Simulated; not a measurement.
Isoelectronic series with 17 electrons, each ion in its NIST ground configuration. Method: Dirac Kohn-Sham, PBEsol, spin-unpolarised, spherical densities, finite nucleus; open shells fill j = l - 1/2 first; Fermi nuclear charge, rms radius of each element as measured or else 0.836 A^(1/3) + 0.57 fm; computed with a radial shooting solver on a logarithmic mesh with Libxc functionals. Total energies (hartree) and mean radii <r> (bohr) (* marks an orbital that is empty in some or all of the ions):

ion    configuration  E (hartree)   3d3/2*   3p3/2    3p1/2   3s1/2    2p3/2
Lr86+   [Ne] 3s2 3p5  -27605.7614   0.1065  0.1259   0.1082  0.1169  0.04860
Rf87+   [Ne] 3s2 3p5  -28277.3247   0.1053  0.1244   0.1064  0.1151  0.04806
Db88+   [Ne] 3s2 3p5  -28962.4184   0.1040  0.1230   0.1047  0.1134  0.04753
Sg89+   [Ne] 3s2 3p5  -29661.4554   0.1028  0.1216   0.1031  0.1116  0.04701
Bh90+   [Ne] 3s2 3p5  -30374.8724   0.1016  0.1202   0.1014  0.1099  0.04650
Hs91+   [Ne] 3s2 3p5  -31103.4079   0.1004  0.1188  0.09977  0.1082  0.04600
Mt92+   [Ne] 3s2 3p5  -31845.9758  0.09921  0.1175  0.09816  0.1066  0.04550
Ds93+   [Ne] 3s2 3p5  -32604.6926  0.09807  0.1162  0.09656  0.1049  0.04502

Cost: 8 timed runs behind this took 0.07 s of wall time each, on one thread (processor not recorded).
